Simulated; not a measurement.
A set of 12 reactions (substitution), with CCSD(T)/CBS values in kJ/mol:

```
                                                                              reaction     ΔE
                                                  `CC1CB1Br` + HBr → `BrB1CC1Br` + CH₄    9.3
                                    `OC(O)[SiH2]Cl` + H₂Se → `OC(O)[SeH]` + `[SiH3]Cl`   28.7
                                         `CCOC(C)F` + `OC(F)F` → `CC(F)OC(F)F` + `CCO`   24.5
                                                 `NC(N)(N)S` + H–F → `NC(N)(F)S` + NH₃    4.1
`O=C/C=C(\O)c1ccccc1` + `[SiH3][NH][GeH3]` → `[SiH3][N]([GeH3])c1ccccc1` + `O=C/C=C\O`   43.8
                                            `COC(=N)Br` + CH₃NH₂ → `CNC(=N)Br` + CH₃OH  -45.6
        `C[CH](C)[GeH2][CH](C)C` + `CCCCC(=O)O` → `CCCCC(=O)OC(C)C` + `C[CH](C)[GeH3]`   38.1
                                   `C=[C](C)[GaH][OH]` + HI → `C=C(C)I` + `[OH][GaH2]`   36.8
                                               `CCCCC(C)Cl` + H–F → `CC(Cl)CF` + `CCC`   49.0
                                                  `C=C(F)OC` + H–F → `C=C(F)F` + CH₃OH   29.6
                               `CCC(N)O` + `C#C[SiH](O)F` → `C#C[SiH](F)OC` + `CC(N)O`   54.7
                             `[CH3][GeH2][S]S` + `N=C(O)O` → `CN=C(O)O` + `S[S][GeH3]`   67.3
```

Calculated with an electronic-structure code (gas phase, PBE0-D4/def2-TZVP geometries, no zero-point term in ΔE). CCSD(T)/CBS is the MP2 limit (def2-TZVPP, def2-QZVPP) plus CCSD(T) − MP2 in def2-TZVPP, frozen cores. This one scheme is used for every species. Double bonds are as drawn, so ΔE can hold a change between cis and trans. Functionals use def2-TZVPP. B3LYP here is the variant with VWN-RPA as its local correlation; programs differ in this. Elements past krypton have def2 core potentials. For Br, Ga, Ge, I, Se outer-core shells are correlated without core-valence functions, which leaves a few kJ/mol of doubt a bond. Scalar relativity is left out up to krypton. One conformer a species, not always the lowest.

Task: Give the mean, mean absolute and largest difference (level minus CCSD(T)/CBS, kJ/mol) for: PBE0-D4, ωB97X-V, B2PLYP, PBE, r2SCAN, PBE0, B3LYP, HF/def2-TZVPP, CCSD(T)/def2-TZVPP, HF/def2-QZVPP, MP2/def2-QZVPP, HF/CBS(def2), MP2/CBS(def2), CCSD/CBS(def2). (Estimate.)

Result: Computed: 
```tsv
level	mean	mean absolute	largest
PBE0-D4	-3.3	3.7	-9.2
ωB97X-V	-4.7	6.0	-16.7
B2PLYP	-4.9	6.2	-19.4
PBE	-7.2	8.1	-22.8
r2SCAN	-6.3	7.5	-20.6
PBE0	-4.6	6.0	-17.6
B3LYP	-8.1	10.0	-32.1
HF/def2-TZVPP	-7.0	12.4	-37.4
CCSD(T)/def2-TZVPP	-0.7	1.7	-4.6
HF/def2-QZVPP	-7.3	12.6	-37.0
MP2/def2-QZVPP	1.7	4.5	9.3
HF/CBS(def2)	-7.3	12.6	-36.9
MP2/CBS(def2)	2.1	5.3	11.2
CCSD/CBS(def2)	0.0	1.6	-3.5
```

The largest T1 diagnostic in the set is 0.018, for `O=C/C=C\O` (customary mark 0.02).

CCSD(T)/CBS is a level of theory with its own doubt, and the functionals carry their triple-zeta basis error, so these figures describe this set and don't rank the functionals.

Wall-clock times of runs on species here (2 to 26 atoms): PBE0-D4/def2-TZVPP single point (45 runs), 0.15 to 11 s each on 2 to 4 threads, plus one NVIDIA H100 GPU for 6 of the runs; wB97X-V/def2-TZVPP single point (45 runs), 0.4 to 26 s each on 2 to 4 threads, plus one NVIDIA H100 GPU for 6 of the runs; CCSD(T)/def2-QZVPP single point (9 runs), 0.75 to 87 s each on 2 threads, plus one NVIDIA H100 GPU for one of the runs; PBE0-D4/def2-TZVP relaxation (45 runs), 0.76 s to 2.2 min each on 2 to 4 threads, plus one NVIDIA H100 GPU for 6 of the runs; CCSD(T)/def2-TZVPP single point (45 runs), 0.25 s to 30 min each on 2 to 4 threads, plus one NVIDIA H100 GPU for 7 of the runs; PBE0-D4/def2-TZVP vibrational analysis (37 runs), 1.2 s to 12 min each on 2 to 4 threads. They ran on various AMD EPYC, Arm Neoverse and Intel Xeon processors (where recorded). Some hosts and some GPUs were shared, so the times are rough. The program was a development build.
